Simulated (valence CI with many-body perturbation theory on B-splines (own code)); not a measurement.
## Mt⁵⁸⁺: calculated level list

Method: valence CI with perturbative core correlation (CI+MBPT): five valence electrons over a frozen Dirac-Fock core [Kr] 4d10, a basis of 7 s, 7 p, 7 d, 7 f, 4 g, 2 h functions for each j, with the one-electron correlation potential Σ1, the two-electron term Σ2, the three-electron term Σ3, Breit, model QED; selected CI, second order for the rest, scaled by the run's own slope (own B-spline code, finite nucleus).

No measured spectrum was set against this ion. As an estimate, large intervals hold to a few tenths of a per cent, small ones and those within an open d or f shell to about a per cent. Among the levels kept, up to 960 cm⁻¹ of a level comes from second order outside the variational space, and about a tenth of that is noise between levels of different J, which matters for small intervals. Only levels of the ground parity were solved; by the run's estimate the other parity begins above the list, which can be wrong where configurations are misplaced. The start configuration was taken from a lighter ion of the sequence.

Levels 46 to 90 of 192, with energies above the lowest level, (4f5/2^5) J=5/2. "Leading %" is the weight of the configuration and term that name the level; weights of strongly mixed levels are sums over their largest components and can fall short. In the jj column 3d3/2^4 stands for four electrons in 3d with j = 3/2. Lifetimes count E1, E2, E3, M1 and M2 decay at the calculated energies, and are blank where another channel may lead or the interval is too uncertain; long ones can be off by a factor of two.

```csv
No.,Configuration,Term,J,E (eV),Leading %,Leading jj,Lifetime
46,4f⁵,²H°,11/2,86.15,39,4f5/2^3 4f7/2^2 (97 %),
47,4f⁵,²G°,9/2,86.61,28,4f5/2^3 4f7/2^2 (93 %),10.8 μs
48,4f⁵,²F°,7/2,86.86,25,4f5/2^3 4f7/2^2 (95 %),2.20 μs
49,4f⁵,²D°,5/2,86.86,36,4f5/2^3 4f7/2^2 (98 %),4.92 μs
50,4f⁵,²I°,13/2,86.96,29,4f5/2^3 4f7/2^2 (96 %),4.71 μs
51,4f⁵,⁴P°,1/2,90.91,47,4f5/2^3 4f7/2^2 (99 %),1.38 μs
52,4f⁵,⁴F°,3/2,91.85,32,4f5/2^3 4f7/2^2 (95 %),1.21 μs
53,4f⁵,⁴I°,9/2,92.79,23,4f5/2^3 4f7/2^2 (93 %),1.58 μs
54,4f⁵,⁶P°,7/2,93.23,33,4f5/2^3 4f7/2^2 (89 %),2.47 μs
55,4f⁵,⁴I°,13/2,93.67,30,4f5/2^3 4f7/2^2 (95 %),
56,4f⁵,²L°,17/2,95.72,41,4f5/2^3 4f7/2^2 (96 %),24.8 μs
57,4f⁵,²H°,11/2,96.33,31,4f5/2^3 4f7/2^2 (92 %),
58,4f⁵,²H°,9/2,97.83,32,4f5/2^3 4f7/2^2 (95 %),
59,4f⁵,²K°,15/2,99.73,35,4f5/2^3 4f7/2^2 (90 %),
60,4f⁵,²I°,13/2,101.26,42,4f5/2^3 4f7/2^2 (93 %),
61,4f⁵,²H°,11/2,101.36,35,4f5/2^3 4f7/2^2 (96 %),
62,4f⁵,⁴D°,5/2,101.70,35,4f5/2^3 4f7/2^2 (91 %),
63,4f⁵,⁴F°,9/2,101.77,28,4f5/2^3 4f7/2^2 (96 %),
64,4f⁵,²F°,7/2,101.81,38,4f5/2^3 4f7/2^2 (91 %),
65,4f⁵,⁴F°,5/2,103.30,34,4f5/2^3 4f7/2^2 (90 %),
66,4f⁵,²P°,3/2,104.82,32,4f5/2^3 4f7/2^2 (88 %),
67,4f⁵,⁶H°,11/2,106.34,33,4f5/2^2 4f7/2^3 (93 %),670 ns
68,4f⁵,⁶H°,15/2,106.47,35,4f5/2^2 4f7/2^3 (94 %),926 ns
69,4f⁵,⁴D°,1/2,107.27,42,4f5/2^3 4f7/2^2 (86 %),
70,4f⁵,⁶H°,13/2,107.50,39,4f5/2^2 4f7/2^3 (90 %),903 ns
71,4f⁵,²G°,7/2,108.61,27,4f5/2^3 4f7/2^2 (54 %),1.73 μs
72,4f⁵,⁴F°,5/2,109.18,35,4f5/2^2 4f7/2^3 (96 %),686 ns
73,4f⁵,⁴H°,7/2,109.28,22,4f5/2^2 4f7/2^3 (64 %),920 ns
74,4f⁵,⁴G°,9/2,109.81,21,4f5/2^2 4f7/2^3 (88 %),867 ns
75,4f⁵,⁴K°,17/2,109.95,43,4f5/2^2 4f7/2^3 (98 %),1.36 μs
76,4f⁵,⁴M°,19/2,110.42,63,4f5/2^2 4f7/2^3 (99 %),1.62 μs
77,4f⁵,²H°,9/2,111.21,37,4f5/2^3 4f7/2^2 (79 %),
78,4f⁵,⁴D°,3/2,111.33,36,4f5/2^2 4f7/2^3 (93 %),745 ns
79,4f⁵,⁴M°,21/2,112.40,51,4f5/2^2 4f7/2^3 (98 %),2.14 μs
80,4f⁵,⁴K°,15/2,112.41,53,4f5/2^2 4f7/2^3 (97 %),1.48 μs
81,4f⁵,⁴G°,9/2,112.60,27,4f5/2^2 4f7/2^3 (95 %),966 ns
82,4f⁵,⁴L°,19/2,112.90,49,4f5/2^2 4f7/2^3 (99 %),1.83 μs
83,4f⁵,⁴P°,1/2,113.01,68,4f5/2^2 4f7/2^3 (97 %),926 ns
84,4f⁵,⁶F°,11/2,114.13,30,4f5/2^2 4f7/2^3 (89 %),1.16 μs
85,4f⁵,²M°,17/2,114.82,40,4f5/2^2 4f7/2^3 (98 %),
86,4f⁵,⁴H°,13/2,114.95,38,4f5/2^2 4f7/2^3 (97 %),1.33 μs
87,4f⁵,⁴G°,5/2,115.26,22,4f5/2^2 4f7/2^3 (92 %),807 ns
88,4f⁵,⁴K°,11/2,115.51,24,4f5/2^2 4f7/2^3 (96 %),1.16 μs
89,4f⁵,⁴D°,7/2,115.57,40,4f5/2^2 4f7/2^3 (91 %),1.41 μs
90,4f⁵,⁴H°,7/2,116.86,29,4f5/2^2 4f7/2^3 (93 %),897 ns
```

Where two levels of one J and parity lie close, their mixing, g and order are uncertain.

Run time: the calculation behind this took 6 min of wall time on one thread of Intel Xeon at 2.3 GHz. The host was shared, so the time is rough.
